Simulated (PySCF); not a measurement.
**Nuclear quadrupole coupling in 2-bromo-1,1,1,2-tetrafluoroethane**

2-bromo-1,1,1,2-tetrafluoroethane, C₂HBrF₄.
SMILES with atom numbers: `[F:1][C@H:2]([Br:3])[C:4]([F:5])([F:6])[F:7]` (hydrogens: H8 on C2)

Cartesian coordinates in Å at the PBE0-D3(BJ)/def2-SVP level; atoms count from 1:
```
atom  x, y, z in Å
F1     1.1641    0.3469   -1.2699
C2     0.7466   -0.1022   -0.0769
Br3    1.0217   -2.0043    0.0661
C4    -0.7323    0.2539    0.0863
F5    -1.4847   -0.3151   -0.8417
F6    -1.1641   -0.1183    1.2847
F7    -0.8657    1.5745   -0.0166
H8     1.3215    0.3705    0.7331
```

Field gradients from the PBE0/pcSseg-1 density (PySCF, non-relativistic), principal values in atomic units, ordered |Vxx| ≤ |Vyy| ≤ |Vzz|:

| atom | Vxx | Vyy | Vzz |
| --- | --- | --- | --- |
| Br3 | -3.8876 | -4.3229 | 8.2106 |

Q: Find the asymmetry η = (Vxx − Vyy)/Vzz and the couplings χ = eQV/h (234.96 MHz × Q in barn × V in au), with Q(79Br) = 0.313 b.

A: 
| atom | environment | nucleus | η | χzz (MHz) | χxx (MHz) | χyy (MHz) |
| --- | --- | --- | --- | --- | --- | --- |
| Br3 | alkyl bromine | 79Br | 0.05 | 603.8 | -285.9 | -317.9 |

The tensor is traceless: Vxx + Vyy + Vzz = 0.

Q: What is Vzz at Br3 in SI units (1 au = 9.71736 × 10²¹ V/m²)?

A: 8.2106 au = 79.785 × 10²¹ V/m².

Q: What couplings would deuterons (Q(2H) = 0.00286 b) have in place of the hydrogens, at this geometry?

A: 
| atom | bonded to | bond length (Å) | Vzz (au) | η | χzz (kHz) |
| --- | --- | --- | --- | --- | --- |
| H8 | C2 | 1.100 | 0.2663 | 0.04 | 179 |

Geometry: PBE0-D3(BJ)/def2-SVP; no solvent, vibrations or thermal averaging. The calculation is non-relativistic, for bromine too. The small basis limits the accuracy of the gradients.

These values come from a run that also computed NMR shieldings. Time: 22 s. Hardware: one thread of an Arm Neoverse N1, on a shared host.
